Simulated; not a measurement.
Calculated with an electronic-structure code (gas phase, PBE0-D4/def2-TZVP geometries, no zero-point term in ΔE). CBS: MP2 limit from def2 TZ/QZ plus the TZ coupled-cluster correction, frozen cores. Functionals use def2-TZVPP. Each species was taken in one conformer, which may not be the lowest.

Reaction (formal exchange of groups at a C–N bond): `CCNCC` + `C[S][AlH2]` → `CCC[S][AlH2]` + `CCN`

| species | r2SCAN energy (Eh) |
| --- | --- |
| `CCNCC` | -213.73773 |
| `C[S][AlH2]` | -681.70919 |
| `CCC[S][AlH2]` | -760.31624 |
| `CCN` | -135.14136 |

**Question.** Work out ΔE.

**Answer.** ΔE = (-760.31624) + (-135.14136) − (-213.73773) − (-681.70919) = -0.01068 Eh = -6.7 kcal/mol. CCSD(T)/CBS gives -7.4 kcal/mol.

Largest T1 diagnostic among the species: 0.011.

In def2-TZVPP, CCSD(T) changes the Hartree–Fock value by −1.1 kcal/mol (the triples alone add −0.1 kcal/mol) and MP2 changes it by −1.8 kcal/mol.

Wall-clock times of runs on species here: CCSD(T)/def2-TZVPP single point (4 runs), 3.2 s to 18 min each. They ran on 2 to 4 threads of various AMD EPYC and Arm Neoverse processors (where recorded), plus one NVIDIA H100 GPU for one of the runs. Some shared hosts and GPUs; development build.
